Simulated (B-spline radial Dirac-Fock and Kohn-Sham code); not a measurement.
Core and valence levels of Ac⁴⁷⁺

System: Ac⁴⁷⁺, 1s2 2s2 2p6 3s2 3p6 3d10 4s2 4p6 4d6; nuclear rms radius 5.6697 fm (A = 227).

Calculated with a B-spline atomic structure program, using Dirac-Fock ΔSCF + Breit + QED. No correlation. Energies are counted from the vacuum level.

All terms are in eV, carry their sign (relaxation lowers the binding energy) and add up to the binding energy; ⟨r⟩ is the mean radius of the orbital in the initial state.

```tsv
subshell	−ε (Koopmans)	relaxation	Breit	QED	binding energy	⟨r⟩ (bohr)
K	109789.3	-69.23	-429.61	-227.62	109062.8	0.014
L1	22280.8	-29.49	-53.53	-36.87	22160.9	0.059
L2	21516.7	-34.83	-87.41	-2.32	21392.2	0.048
L3	18261.8	-29.63	-48.50	-4.63	18179.1	0.058
M1	7281.9	-8.32	-11.33	-8.87	7253.4	0.153
M2	6941.6	-9.37	-18.44	-0.82	6913.0	0.144
M3	6172.9	-7.73	-9.87	-1.27	6154.0	0.161
M4	5639.0	-10.13	-8.35	0.62	5621.1	0.139
M5	5481.3	-9.43	-5.69	0.22	5466.4	0.144
N1	3258.4	-1.37	-3.51	-2.78	3250.7	0.313
N2	3100.7	-1.50	-5.58	-0.24	3093.3	0.309
N3	2858.6	-1.22	-2.93	-0.40	2854.0	0.335
N4,5	2594.1	-1.33	-1.83	0.11	2591.0	0.330
```

For the deepest level, K (1s), the Breit terms make up -0.394 % of the binding energy, QED -0.209 % and orbital relaxation -0.063 %.

Going to the tabulated ground configuration of the next ion removes an electron from N4,5 (4d), computed at 2591.0 eV. NIST lists 2572 ± 4 eV as the ionisation energy of this species (theoretical), -19.02 eV from the computed value. Where a p, d or f shell is open in either ion the computed value averages over both j values and all terms, while the table refers to the lowest levels; that difference holds spin-orbit splitting (largest in heavy or highly charged ions), term energies where several electrons share open shells, and correlation, and it can reach 10 % or more.
